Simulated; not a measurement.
Two isomers of C2H7FOSi: A = `C[SiH](O)CF`, B = `CO[SiH](C)F`.

Isolated molecules relaxed with PBE0-D4/def2-TZVP; ΔE leaves out vibrations. CBS: MP2 limit from def2 TZ/QZ plus the TZ coupled-cluster correction, frozen cores. DFT in def2-TZVPP. B3LYP here is the variant with VWN-RPA as its local correlation; programs differ in this. One conformer a species, not always the lowest.

(1) Which isomer does CCSD(T)/CBS put lower? Give the gap. (An estimate is asked.)

(2) Give E(B) − E(A) in kcal/mol with MP2/def2-TZVPP, B2PLYP, CCSD(T)/def2-TZVPP, ωB97M-V, LDA (SPW92), r2SCAN-D4, B3LYP-D4. (An estimate is asked.)

(3) Does the order hold for the free energy at 298.15 K (harmonic terms from PBE0-D4)? (An estimate is asked.)

Largest T1 diagnostic: 0.011.

## Answers

(1) The program gave: B, by 42.0 kcal/mol.

(2) The calculation gave: MP2/def2-TZVPP -43.1, B2PLYP -42.4, CCSD(T)/def2-TZVPP -42.0, ωB97M-V -40.8, LDA (SPW92) -39.2, r2SCAN-D4 -41.1, B3LYP-D4 -41.2. None reverses the order clearly.

(3) The calculation gave: Yes: G(B) − G(A) = -41.0 kcal/mol, for one conformer each. Modes under 60 cm⁻¹, often nearly free rotors, make the harmonic entropy too high.

From PBE to PBE0 (25 % exact exchange), in def2-TZVPP and without D4, E(B) − E(A) moves by −1.5 kcal/mol. Leaving LDA and LC-ωPBE aside and taking each functional with its dispersion term where it has one, the values, not all of them listed here, spread over 5.3 kcal/mol, from BHLYP-D4 to revPBE-D4. LDA lies −0.9 kcal/mol from PBE without D4.

Wall times of runs on species here (12 atoms): revPBE-D4/def2-TZVPP single point (2 runs), 2.3 to 2.4 s each; PBE0-D4/def2-TZVPP single point (2 runs), 3.4 to 4.8 s each; B97M-V/def2-TZVPP single point (2 runs), 8.5 to 12 s each; CCSD(T)/def2-TZVPP single point (2 runs), 2.1 to 4 min each. They ran on 4 threads of Arm Neoverse V1 or Intel Xeon Platinum 8259CL. The hosts were shared, so the times are rough. The program was a development build.
